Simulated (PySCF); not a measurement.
Geometry (Å), atoms numbered from 1 in this order:
```xyz
19

Co   -0.002    0.010   -0.129
C    -1.165    0.297    1.521
C    -0.080    1.216    1.582
C     1.108    0.441    1.533
C     0.757   -0.957    1.541
C    -0.648   -1.046    1.542
H    -2.222    0.564    1.527
H    -0.148    2.301    1.628
H     2.125    0.834    1.547
H     1.460   -1.789    1.544
H    -1.241   -1.960    1.545
P     1.539    0.024   -1.539
H     2.698   -0.793   -1.355
H     2.286    1.208   -1.853
H     1.306   -0.340   -2.900
P    -1.541    0.002   -1.540
H    -1.303   -0.350   -2.903
H    -2.313    1.171   -1.844
H    -2.681   -0.842   -1.358
```

Geometry: PBE0-D3(BJ)/def2-SVP; GIAO absolute shieldings from PySCF, gas phase, non-relativistic, averaged over equivalent atoms.

At B3LYP/pcSseg-1 (pcSseg-2 on Co) (261 basis functions):
```json
{"atoms": "Co1", "σ (ppm)": "-3471.8"}
{"atoms": "C2/C3/C4/C5/C6", "σ (ppm)": "96.2"}
{"atoms": "H7/H8/H9/H10/H11", "σ (ppm)": "27.25"}
{"atoms": "H13/H14/H15/H17/H18/H19", "σ (ppm)": "27.52"}
{"atoms": "P12/P16", "σ (ppm)": "380.4"}
```

Problem. Predict the values at PBE0/pcSseg-1 (pcSseg-2 on Co) on the same geometry.

Solution. 
| atoms | σ at PBE0/pcSseg-1 (pcSseg-2 on Co) | change |
| --- | --- | --- |
| Co1 | -3785.2 | -313.4 |
| C2/C3/C4/C5/C6 | 102.6 | +6.4 |
| H7/H8/H9/H10/H11 | 27.10 | -0.15 |
| H13/H14/H15/H17/H18/H19 | 27.50 | -0.02 |
| P12/P16 | 399.7 | +19.3 |

The largest change is at Co1 (Co bonded to 5 C, 2 P). Cost: 261 basis functions.

The averaged H atoms aren't alike in the static structure (σ from 26 to 28 ppm); the average presumes fast exchange among these sites.

Wall-clock times with 19 atoms in the input: B3LYP/pcSseg-1 Co:pcSseg-2 NMR shielding, 46 s; PBE0/pcSseg-1 Co:pcSseg-2 NMR shielding, 59 s. They ran on 2 threads of AMD EPYC 7B13. This isn't a like-for-like benchmark. The hosts were shared with other jobs.
